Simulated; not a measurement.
Geometry (Å), basis aug-cc-pVTZ:
```xyz
3

Ga     0.00000     0.00000     0.00000
O      0.00000     0.00000    -1.69587
O      0.00000     0.00000     1.69587
```

Output of a run of the program:

```
Functional definition: HF
integrals: 0.36 GiB planned
955 factors; integrals over basis functions are off by at most 5.8e-4 eV
mean field: 0.55 GiB planned
mean field evaluation 1: about -56408.8860 eV, gradient 3.0e1 eV
mean field evaluation 2: about -56408.9312 eV, gradient 3.0e1 eV
mean field evaluation 4: about -56410.8828 eV, gradient 2.4e0 eV
mean field evaluation 8: about -56410.9146 eV, gradient 4.1e-1 eV
mean field evaluation 16: about -56410.9163 eV, gradient 1.7e-6 eV
mean field -56410.91627207 eV, -2073.0629363063 hartree, gradient 1.6e-6 eV, S^2 0.000000; 0 other end points of the search recorded, 0 dependent functions left out
16 core orbitals not correlated
reference -56410.91627207 eV, -2073.0629363063 hartree; 8, 8 occupied and 127, 127 virtual orbitals, 955 factors
second order -16.62686062 eV of doubles, -0.00000000 eV of singles
coupled cluster: 0.56 GiB planned
cycle   1  -15.09405900 eV  change     1.5e0 eV  update   1.8e-1
cycle   2  -15.77611479 eV  change   -6.8e-1 eV  update   9.3e-2
cycle   3  -15.94594310 eV  change   -1.7e-1 eV  update   3.0e-2
cycle   4  -15.93771617 eV  change    8.2e-3 eV  update   1.2e-2
cycle   5  -15.92842487 eV  change    9.3e-3 eV  update   3.6e-3
cycle   6  -15.92929258 eV  change   -8.7e-4 eV  update   1.4e-3
cycle   7  -15.92937785 eV  change   -8.5e-5 eV  update   5.4e-4
cycle   8  -15.92879236 eV  change    5.9e-4 eV  update   2.2e-4
cycle   9  -15.92871833 eV  change    7.4e-5 eV  update   7.4e-5
cycle  10  -15.92877411 eV  change   -5.6e-5 eV  update   3.3e-5
cycle  11  -15.92875047 eV  change    2.4e-5 eV  update   1.3e-5
cycle  12  -15.92873065 eV  change    2.0e-5 eV  update   6.3e-6
perturbative correction -0.89540416 eV, -0.0329054958 hartree
Total energy: -56427.74040688 eV, -2073.6812118565 hartree
```

Task: Write an input that produces this run.

Result: One answer among several that fit: 
Input:
```yaml
crystal:
  periodic: [false, false, false]
  atoms:
    - {symbol: Ga, position_ang: [0.00000000, 0.00000000, 0.00000000]}
    - {symbol: O, position_ang: [-0.00000000, -0.00000000, -1.69587201]}
    - {symbol: O, position_ang: [0.00000000, 0.00000000, 1.69587201]}
basis:
  gaussian:
    orbitals: aug-cc-pVTZ
total_charge: -1
magnetization: {spin_polarized: false}
correlation: {method: ccsd_t, electrons: outside_noble_gas}
```

This state (charge -1, singlet) is run at the relaxed geometry of the species with charge 0 and multiplicity 2.
